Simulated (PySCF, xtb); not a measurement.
C3H6OSi, SMILES O=C1CC[SiH2]1.

GFN2-xTB (xtb) at its own geometry gives an orbital gap of 2.50 eV and a dipole moment of 3.19 D.

Geometry: PBE-D3(BJ)/def2-SVP. A frequency run showed that this geometry is not a minimum. This is a generated structure with no PubChem entry under its InChIKey; it may be hypothetical.

What does B3LYP/def2-TZVP run with PySCF give? (An estimate is asked for; the answer gives what the named calculation found.)

gap 4.70 eV (levels -6.48 and -1.78 eV), dipole 2.83 D.
